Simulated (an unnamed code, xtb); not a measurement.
# C4H5F3Se: which of two isomers lies lower

We compare X, `C[C@H](C=[Se])C(F)(F)F`, a singlet, with Y, `FC(F)(F)[C@@H]1CC[Se]1`, a singlet. Both are isolated molecules in the gas phase, relaxed with B3LYP-D3(BJ)/def2-SVP; each stands in its lowest conformer found.

X (Å):

```
atom    x (Å)    y (Å)    z (Å)
   C   2.0488  -0.8595   1.9991
   C   1.1973  -0.5002   0.7670
   C   1.7794   0.6898   0.0569
   C  -0.2484  -0.2279   1.1718
   F  -0.7977  -1.3016   1.7621
   F  -0.3376   0.7987   2.0395
   F  -1.0038   0.0809   0.1069
  Se   2.7526   0.6264  -1.4056
   H   1.6056  -1.7159   2.5274
   H   2.1096  -0.0115   2.6971
   H   3.0650  -1.1261   1.6787
   H   1.1702  -1.3569   0.0768
   H   1.5963   1.6556   0.5503
```

Y (Å):

```xyz
13

C    -1.6280   -0.8993    1.6893
C    -2.0624   -0.6024    0.2714
C    -0.9165   -0.1626   -0.6644
C    -1.1317    1.3621   -0.6472
F    -2.6767   -1.0577    2.5087
F    -0.8452    0.0650    2.2028
F    -0.9129   -2.0443    1.7212
Se   -2.9873    1.1514    0.0696
H    -2.6579   -1.4578   -0.0737
H     0.0818   -0.4930   -0.3358
H    -1.0909   -0.5677   -1.6708
H    -1.0892    1.8665   -1.6208
H    -0.5063    1.8912    0.0829
```

Runs give these differences E(Y) − E(X): GFN2-xTB −18.9 kJ/mol; HF/STO-3G −110.7 kJ/mol (at GFN2-xTB geometries); r2SCAN-D4/def2-SVP −17.1 kJ/mol (at GFN2-xTB geometries).

Task: Estimate E(Y) − E(X) at the level CCSD(T)/def2-SVP + ΔMP2/def2-TZVPP.

Result: Not settled: CCSD(T)/def2-SVP + ΔMP2/def2-TZVPP gives E(Y) − E(X) = −18.4 kJ/mol, but this leans on the basis-set step: CCSD(T) alone gives +2.6 kJ/mol.

The same difference at several levels:

```
                             level               geometry  E(Y) − E(X) (kJ/mol)  departure from the last row (kJ/mol)  job, with rough time for the two
                          GFN2-xTB               GFN2-xTB                   −18.9                                  −0.5                      optimisation
                         HF/STO-3G               GFN2-xTB                  −110.7                                 −92.3               single point, 0.7 s
                r2SCAN-D4/def2-SVP               GFN2-xTB                   −17.1                                  +1.3               single point, 5.3 s
             B3LYP-D3(BJ)/def2-SVP  B3LYP-D3(BJ)/def2-SVP                   −11.9                                  +6.5                optimisation, 53 s
                       HF/def2-SVP  B3LYP-D3(BJ)/def2-SVP                    −8.3                                 +10.1           part of the CCSD(T) run
                      MP2/def2-SVP  B3LYP-D3(BJ)/def2-SVP                    −0.7                                 +17.7           part of the CCSD(T) run
                  CCSD(T)/def2-SVP  B3LYP-D3(BJ)/def2-SVP                    +2.6                                 +21.0                      single point
CCSD(T)/def2-SVP + ΔMP2/def2-TZVPP  B3LYP-D3(BJ)/def2-SVP                   −18.4                                                     single point, 3 min
```

As drawn, Y has 2 C–Se in place of 1 C=Se. Structure X has no ring, Y a 4-membered ring.

CCSD(T)/def2-SVP puts the two in the other order. MP2/def2-SVP finds them nearly level. The largest departure from CCSD(T)/def2-SVP + ΔMP2/def2-TZVPP is that of HF/STO-3G, 92.3 kJ/mol. The last row adds to CCSD(T) the change of the MP2 difference between the two basis sets, here −21.0 kJ/mol, a large step that makes the value less sure.

With thermal terms from frequencies at re-optimised GFN2-xTB minima (ideal gas, soft modes damped towards free rotors, one conformer each, 298.15 K, 1 atm): the zero-point term adds +2.2 kJ/mol; ΔH is −18.2 and ΔG −13.5 kJ/mol.

The correlated steps freeze 16 core orbitals; the filled d shell of Se is correlated, in a basis made for valence electrons. Run with the unnamed code, xtb 6.7.1; the last row on 4 threads of Arm Neoverse V1 on a shared host.
